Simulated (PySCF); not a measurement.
Gas-phase reaction: 3 GaH₂Cl + 3 t-C₂H₂Cl₂ = 3 GaCl₃ + 2 C₃H₆ (propylene)

Method: PySCF energies plus ideal-gas RRHO corrections (1 bar). † marks an energy on the PBE0/def2-TZVP geometry and frequencies; other levels use their own. 6-31G* has spherical d functions here. All species are closed-shell singlets. B3LYP is the form with VWN-RPA correlation. Ga: all electrons, no relativistic terms. GaH₂Cl: computed as isolated molecules; such fragments, hydroxides, amides, oligomers or adducts are transient or little studied in the gas.

```
level            ΔH°(298 K), kJ
---------------  --------------
B3LYP/6-31G*              -1048
HF/def2-TZVP†               [?]
PBE/def2-SVP                [?]
PBE0/def2-QZVP†           -1069
PBE0/def2-SVP†              [?]
LDA/def2-TZVP†            -1018
```

**Question.** Fill in the missing entries.

**Answer.** 
- HF/def2-TZVP†, ΔH°(298 K), kJ: -1179
- PBE/def2-SVP, ΔH°(298 K), kJ: -1054
- PBE0/def2-SVP†, ΔH°(298 K), kJ: -1118
